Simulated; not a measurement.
Results of a calculation; reference values are marked as such.
The antimony ion Sb2+, 49 electrons, occupied as [Kr] 4d10 5s2 5p1. Code: a radial shooting solver on a logarithmic mesh with Libxc functionals. Model: Dirac Kohn-Sham, PBE, spin-unpolarised, spherical densities, finite nucleus; open shells fill j = l - 1/2 first; Fermi nuclear charge, rms radius 4.6802 fm.

Normalised radial functions P(r) = r R(r) (large component), r in bohr:

r	4d3/2	5p3/2
0.0009858	0.0000	0.0002
0.001336	0.0000	0.0004
0.001811	0.0000	0.0007
0.002474	0.0000	0.0013
0.003352	0.0001	0.0024
0.004543	0.0002	0.0042
0.006158	0.0005	0.0073
0.008345	0.0010	0.0126
0.0114	0.0024	0.0214
0.01545	0.0053	0.0350
0.02094	0.0117	0.0551
0.02838	0.0250	0.0821
0.03846	0.0516	0.1133
0.05213	0.1015	0.1392
0.07121	0.1892	0.1409
0.09651	0.3157	0.0939
0.1308	0.4637	-0.0122
0.1773	0.5681	-0.1453
0.2402	0.5184	-0.2155
0.3282	0.2062	-0.1206
0.4448	-0.3186	0.1208
0.6029	-0.8408	0.3234
0.817	-1.0789	0.2650
1.107	-0.9401	-0.0763
1.513	-0.5867	-0.4940
2.05	-0.2683	-0.7113
2.779	-0.0835	-0.6329
3.766	-0.0156	-0.3697
5.103	-0.0015	-0.1335
6.972	0.0000	-0.0243
9.449	0.0000	-0.0020
12.81	0.0000	-0.0001

4d3/2: eigenvalue -52.406 eV, 1 radial node at r = 0.374 bohr, <r> = 1.02 bohr, 90 % of the charge inside 1.57 bohr. 5p3/2 (empty): eigenvalue -19.714 eV, 3 radial nodes at r = 0.127, 0.387, 1.05 bohr, <r> = 2.53 bohr, 90 % of the charge inside 3.70 bohr.

Cost: the calculation behind this needed 0.18 s of wall time on one thread (processor not recorded).
